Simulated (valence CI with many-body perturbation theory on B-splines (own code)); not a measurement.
# Level structure of Cm LXXXIII

Method: configuration interaction combined with many-body perturbation theory (CI+MBPT): four valence electrons over a frozen Dirac-Fock core [Ne], radial functions for each j: 11 s, 11 p, 10 d, 8 f, 5 g, 2 h, with the one-electron correlation potential Σ1, the two-electron term Σ2, the three-electron term Σ3, Breit, model QED; selected CI, second order for the rest, scaled by the run's own slope (own B-spline code, finite nucleus).

The last digits are not significant, and no measured levels were compared; by estimate large intervals hold to a few tenths of a per cent, small ones and those within an open d or f shell to about a per cent. Among the levels kept, up to 600 cm⁻¹ of a level comes from second order outside the variational space, and about a tenth of that is noise between levels of different J, which matters for small intervals.

Levels 136 to 165 of 165, with energies above the lowest level, (3s^2 3p1/2^2) J=0. "Leading %" is the weight of the configuration and term that name the level; weights of strongly mixed levels are sums over their largest components and can fall short. In the jj column 3d3/2^4 stands for four electrons in 3d with j = 3/2. Lifetimes count E1, E2, E3, M1 and M2 decay at the calculated energies, and are blank where another channel may lead or the interval is too uncertain; long ones can be off by a factor of two.

| No. | Configuration | Term | J | E (Ry) | Leading % | Leading jj | Lifetime |
| --- | --- | --- | --- | --- | --- | --- | --- |
| 136 | 3p³3d | ³F° | 2 | 346.62 | 38 | 3p1/2 3p3/2^2 3d3/2 (81 %) | 32.8 fs |
| 137 | 3p³3d | ⁵D° | 1 | 347.17 | 40 | 3p1/2 3p3/2^2 3d3/2 (90 %) | 27.4 fs |
| 138 | 3s3p²3d | ³P | 0 | 347.65 | 69 | 3s 3p3/2^2 3d5/2 (98 %) | 103 fs |
| 139 | 3p³3d | ⁵D° | 0 | 347.69 | 48 | 3p1/2 3p3/2^2 3d3/2 (88 %) | 29.2 fs |
| 140 | 3p³3d | ³F° | 3 | 348.10 | 32 | 3p1/2 3p3/2^2 3d3/2 (92 %) | 25.0 fs |
| 141 | 3p³3d | ³G° | 4 | 348.25 | 42 | 3p1/2 3p3/2^2 3d3/2 (84 %) | 29.5 fs |
| 142 | 3s3p²3d | ³P | 1 | 348.34 | 43 | 3s 3p3/2^2 3d5/2 (99 %) | 56.7 fs |
| 143 | 3s3p²3d | ³D | 3 | 348.44 | 41 | 3s 3p3/2^2 3d5/2 (99 %) | 70.1 fs |
| 144 | 3p³3d | ⁵D° | 2 | 349.59 | 19 | 3p1/2 3p3/2^2 3d3/2 (54 %) | 24.1 fs |
| 145 | 3s3p3d² | ⁵D° | 1 | 349.65 | 25 | 3s 3p3/2 3d3/2^2 (66 %) | 23.6 fs |
| 146 | 3s3p²3d | ³P | 2 | 350.17 | 33 | 3s 3p3/2^2 3d5/2 (98 %) | 78.6 fs |
| 147 | 3s3p²3d | ³D | 3 | 350.19 | 74 | 3s 3p3/2^2 3d5/2 (99 %) | 34.3 fs |
| 148 | 3p³3d | ³D° | 3 | 350.24 | 14 | 3p1/2 3p3/2^2 3d3/2 (52 %) | 28.2 fs |
| 149 | 3p³3d | ³F° | 2 | 350.35 | 57 | 3p1/2 3p3/2^2 3d3/2 (83 %) | 25.1 fs |
| 150 | 3s3p²3d | ³F | 4 | 350.60 | 60 | 3s 3p3/2^2 3d5/2 (99 %) | 21.0 fs |
| 151 | 3s3p3d² | ⁵D° | 0 | 351.24 | 67 | 3s 3p3/2 3d3/2^2 (88 %) | 18.8 fs |
| 152 | 3s3p²3d | ³D | 3 | 351.55 | 50 | 3s 3p3/2^2 3d5/2 (99 %) | 24.6 fs |
| 153 | 3s3p²3d | ¹D | 2 | 351.72 | 45 | 3s 3p3/2^2 3d5/2 (99 %) | 38.3 fs |
| 154 | 3s3p3d² | ⁵G° | 3 | 351.99 | 14 | 3s 3p3/2 3d3/2^2 (70 %) | 17.5 fs |
| 155 | 3p³3d | ³S° | 1 | 352.30 | 16 | 3p1/2 3p3/2^2 3d3/2 (63 %) | 19.8 fs |
| 156 | 3s3p3d² | ³G° | 4 | 352.37 | 26 | 3s 3p3/2 3d3/2^2 (84 %) | 20.2 fs |
| 157 | 3s3p3d² | ⁵F° | 2 | 352.54 | 16 | 3s 3p3/2 3d3/2^2 (61 %) | 18.7 fs |
| 158 | 3s3p²3d | ¹P | 1 | 352.99 | 36 | 3s 3p3/2^2 3d5/2 (98 %) | 22.5 fs |
| 159 | 3p³3d | ³D° | 1 | 353.27 | 21 | 3p1/2 3p3/2^2 3d3/2 (68 %) | 15.0 fs |
| 160 | 3s3p²3d | ¹D | 2 | 354.21 | 34 | 3s 3p3/2^2 3d5/2 (98 %) | 20.4 fs |
| 161 | 3s3p3d² | ³P° | 2 | 354.88 | 25 | 3s 3p3/2 3d3/2^2 (72 %) | 15.7 fs |
| 162 | 3s3p3d² | ³D° | 1 | 356.02 | 26 | 3s 3p3/2 3d3/2^2 (78 %) | 12.2 fs |
| 163 | 3s3p3d² | ³F° | 2 | 356.12 | 39 | 3s 3p3/2 3d3/2^2 (85 %) | 11.7 fs |
| 164 | 3s3p3d² | ³G° | 3 | 356.64 | 32 | 3s 3p3/2 3d3/2^2 (75 %) | 11.1 fs |
| 165 | 3s3p3d² | ³P° | 1 | 359.45 | 19 | 3s 3p3/2 3d3/2^2 (78 %) | 10.4 fs |

The calculation behind this took 87 s of wall time on one thread of Intel Xeon Platinum 8559C (Emerald Rapids). The host was shared, so the time is rough.
